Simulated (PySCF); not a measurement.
**Removing the step error of a finite difference**

System: tert-butanol (C₄H₁₀O), singlet, at a GFN2-xTB geometry. Level: B3LYP/6-31G, polarisability run with PySCF. Sums are taken with unrounded values, so a last digit can differ.

Second differences of the energy in a field along z gave a polarisability along z of 44.269 bohr³ at step 0.005 and 44.603 bohr³ at step 0.05 (atomic units).

**Question.** Extrapolate to zero step.

**Answer.** The leading error of a symmetric difference goes as h², so A(h) = A0 + c h². Then c = (44.603 - (44.269))/(0.05² - 0.005²) = 135 (atomic units) and A0 = 44.269 - c × 0.005² = 44.266 bohr³. The analytic value from the same program and level is 44.266 bohr³: the smaller step missed it by 0.003, the extrapolation by 0.000.
